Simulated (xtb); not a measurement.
Ga15Sb15H36 rod of 6 cages (charge 0, multiplicity 1), GFN2-xTB run with xtb. Convergence was not reached.

```
xtb start.xyz --ohess tight --gfn 2 --chrg 0 --uhf 0 --iterations 400

# start.xyz
66

Ga    -0.765500     2.284500    -0.777400
Sb    -2.290500     0.759500     0.747600
Sb     0.759500     0.759500    -2.302400
Sb     0.759500     3.809500     0.747600
Ga    -3.815500    -0.765500    -0.777400
Ga    -0.765500    -0.765500    -3.827400
Ga    -0.765500    -0.765500     2.272600
Ga     2.284500    -0.765500    -0.777400
Ga     2.284500     2.284500    -3.827400
Ga     2.284500     2.284500     2.272600
Ga     2.284500     5.334500    -0.777400
Sb    -2.290500    -2.290500    -2.302400
Sb     0.759500    -2.290500     0.747600
Sb     0.759500     0.759500     3.797600
Sb     3.809500     0.759500     0.747600
Sb     3.809500     3.809500    -2.302400
Ga    -0.765500    -3.815500    -0.777400
Ga     5.334500     2.284500    -0.777400
Sb    -5.340500    -2.290500     0.747600
Sb    -2.290500    -2.290500     3.797600
Sb     3.809500     3.809500     3.797600
Sb     3.809500     6.859500     0.747600
Ga    -3.815500    -3.815500    -3.827400
Ga    -3.815500    -3.815500     2.272600
Ga     5.334500     5.334500     2.272600
Sb    -2.290500    -5.340500     0.747600
Sb     6.859500     3.809500     0.747600
Ga    -6.865500    -3.815500    -0.777400
Sb    -5.340500    -5.340500    -2.302400
Ga    -3.815500    -6.865500    -0.777400
H     -1.671900     3.191000    -1.683800
H     -3.295100     1.764100     1.752200
H     -0.245100     4.814100     1.752200
H     -4.721900     0.141000    -1.683800
H      0.141000    -1.671900    -4.733800
H     -1.671900     0.141000    -4.733800
H      3.191000    -1.671900    -1.683800
H      3.191000     1.378100    -4.733800
H      1.378100     3.191000    -4.733800
H      1.378100     6.241000    -1.683800
H      1.764100    -3.295100     1.752200
H     -0.245100     1.764100     4.802200
H      1.764100    -0.245100     4.802200
H      4.814100    -0.245100     1.752200
H      4.814100     4.814100    -3.307000
H      0.141000    -4.721900    -1.683800
H      6.241000     1.378100    -1.683800
H     -6.345100    -1.285900     1.752200
H     -3.295100    -1.285900     4.802200
H     -1.285900    -3.295100     4.802200
H      2.804900     4.814100     4.802200
H      4.814100     2.804900     4.802200
H      2.804900     7.864100     1.752200
H      4.814100     7.864100    -0.257000
H     -2.909000    -4.721900    -4.733800
H     -4.721900    -2.909000    -4.733800
H     -4.721900    -4.721900     3.179100
H      6.241000     6.241000     3.179100
H     -1.285900    -6.345100     1.752200
H      7.864100     2.804900     1.752200
H      7.864100     4.814100    -0.257000
H     -7.771900    -2.909000    -1.683800
H     -7.771900    -4.721900     0.129100
H     -6.345100    -6.345100    -3.307000
H     -2.909000    -7.771900    -1.683800
H     -4.721900    -7.771900     0.129100
```

The last lines of the output:

```
  Final Singlepoint
```
